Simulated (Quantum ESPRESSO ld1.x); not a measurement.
All-electron atom: Fr7+ in [Hg].

All-electron calculation, non-relativistic Kohn-Sham, LDA (Slater exchange, VWN5 correlation), spin-unpolarised, spherical densities, point nucleus; relativity is left out, which matters for an element this heavy. Program: ld1.x of Quantum ESPRESSO 7.5.

Energy parts (Ry):
total: -44919.4551
kinetic: 44906.3523
electron-nucleus: -106237.6277
Hartree: 17184.0212
exchange-correlation: -772.2009

Orbitals (lengths in bohr, moments of r in powers of bohr; <r^-3> diverges for s and p1/2):
| orbital | occ. | eigenvalue (Ry) | <r^-3> |
|---|---|---|---|
| 1s | 2 | -6572.5858 | - |
| 2s | 2 | -1129.4702 | - |
| 2p | 6 | -1090.8450 | 23600 |
| 3s | 2 | -281.9034 | - |
| 3p | 6 | -263.2006 | 5268 |
| 3d | 10 | -228.1589 | 951.9 |
| 4s | 2 | -71.6777 | - |
| 4p | 6 | -63.2518 | 1315 |
| 4d | 10 | -47.5797 | 215.5 |
| 4f | 14 | -26.0551 | 52.71 |
| 5s | 2 | -18.8745 | - |
| 5p | 6 | -15.7876 | 288.2 |
| 5d | 10 | -10.5093 | 37.43 |
| 6s | 2 | -6.8419 | - |

The highest occupied level is 6s at -93.089 eV. Summed over all electrons, <r^2> = 31.32 bohr^2, which gives a Langevin (diamagnetic) susceptibility term of -24.8 x 10^-6 cm^3/mol.

Time and hardware: the run behind this took 0.83 s (wall time) on one thread (processor not recorded).
